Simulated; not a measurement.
Reactions of CH₅BFN (`CNBF`).

Isolated molecules relaxed with PBE0-D4/def2-TZVP; ΔE leaves out vibrations. CCSD(T)/CBS adds triple-zeta CCSD(T) − MP2 to the extrapolated MP2 energy (def2 sets, frozen cores). This one scheme is used for every species. DFT in def2-TZVPP. For Ga, Se outer-core shells are correlated without core-valence functions, which leaves a few kJ/mol of doubt a bond. Scalar relativity is left out up to krypton. One conformer a species, not always the lowest.

```json
{"reaction": "`CNBF` + `[AlH3]` → `CN[BH][AlH2]` + H–F", "PBE-D4 (kJ/mol)": "149", "PBE0-D4 (kJ/mol)": "155", "CCSD(T)/CBS(def2) (kJ/mol)": "157"}
{"reaction": "`CNBF` + `B1N[SiH2]1` → `CN1B[SiH2]1` + `NBF`", "PBE-D4 (kJ/mol)": "-16", "PBE0-D4 (kJ/mol)": "-15", "CCSD(T)/CBS(def2) (kJ/mol)": "-14"}
{"reaction": "`CNBF` + `C[SeH]` → `C[Se]BF` + CH₃NH₂", "PBE-D4 (kJ/mol)": "63", "PBE0-D4 (kJ/mol)": "66", "CCSD(T)/CBS(def2) (kJ/mol)": "66"}
{"reaction": "`CNBF` + `OCF` → `CNBOCF` + H–F", "PBE-D4 (kJ/mol)": "30", "PBE0-D4 (kJ/mol)": "29", "CCSD(T)/CBS(def2) (kJ/mol)": "23"}
{"reaction": "`CNBF` + `C[NH][Ga]([Cl])[Cl]` → `C[N](C)[Ga]([Cl])[Cl]` + `NBF`", "PBE-D4 (kJ/mol)": "-9", "PBE0-D4 (kJ/mol)": "-8", "CCSD(T)/CBS(def2) (kJ/mol)": "-9"}
{"reaction": "`CNBF` + `CNC` → `CN(C)BF` + CH₃NH₂", "PBE-D4 (kJ/mol)": "-4", "PBE0-D4 (kJ/mol)": "-4", "CCSD(T)/CBS(def2) (kJ/mol)": "-7"}
{"reaction": "`CNBF` + `CCO` → `CCOBF` + CH₃NH₂", "PBE-D4 (kJ/mol)": "-8", "PBE0-D4 (kJ/mol)": "-9", "CCSD(T)/CBS(def2) (kJ/mol)": "-13"}
{"reaction": "`CNBF` + `SC1[SiH2]C[SiH2]1` → `CNB(F)S` + `C1[SiH2]C[SiH2]1`", "PBE-D4 (kJ/mol)": "-111", "PBE0-D4 (kJ/mol)": "-114", "CCSD(T)/CBS(def2) (kJ/mol)": "-110"}
{"reaction": "`CNBF` + `O[SiH2]O` → `O[SiH2]OBF` + CH₃NH₂", "PBE-D4 (kJ/mol)": "3", "PBE0-D4 (kJ/mol)": "0", "CCSD(T)/CBS(def2) (kJ/mol)": "-3"}
{"reaction": "`CNBF` + `BO` → `BOBF` + CH₃NH₂", "PBE-D4 (kJ/mol)": "32", "PBE0-D4 (kJ/mol)": "27", "CCSD(T)/CBS(def2) (kJ/mol)": "20"}
```

Largest T1 diagnostic: 0.014, for `B1N[SiH2]1`.

Wall-clock times of runs on species here (2 to 13 atoms): PBE-D4/def2-TZVPP single point (25 runs), 0.2 to 3.5 s each on 2 to 4 threads; PBE0-D4/def2-TZVPP single point (25 runs), 0.15 to 5 s each on 2 to 4 threads; CCSD(T)/def2-TZVPP single point (25 runs), 0.25 s to 8.4 min each on 2 to 4 threads, plus one NVIDIA H100 GPU for 2 of the runs; PBE0-D4/def2-TZVP vibrational analysis (23 runs), 1.2 s to 3.8 min each on 2 to 4 threads. They ran on various AMD EPYC, Arm Neoverse and Intel Xeon processors (where recorded). Some hosts and some GPUs were shared, so the times are rough. The program was a development build.
